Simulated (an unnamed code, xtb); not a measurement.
Molecule: CsI (charge 0, singlet). SMILES: [Cs][I]

Atoms: Cs1, I2. Bonds: Cs1-I2.

Optimised bond lengths (Å) and angles (degrees) at several levels: GFN1-xTB with xtb; HF/def2-TZVP with the unnamed code; SVWN5/def2-TZVP with the unnamed code; r2SCAN/def2-TZVP with the unnamed code; PBE0/def2-TZVP with the unnamed code; wB97X-V/def2-TZVP with the unnamed code; MP2/def2-TZVP with the unnamed code. The MP2 run correlates only 4 occupied orbitals and freezes 13, so correlation of the polarisable Cs 5s5p shell is largely left out; this leaves the bond longer than MP2 with that shell correlated would give.

```csv
coordinate,GFN1-xTB,HF/def2-TZVP,SVWN5/def2-TZVP,r2SCAN/def2-TZVP,PBE0/def2-TZVP,wB97X-V/def2-TZVP,MP2/def2-TZVP
Cs1-I2,3.352,3.464,3.270,3.355,3.335,3.360,3.475
```
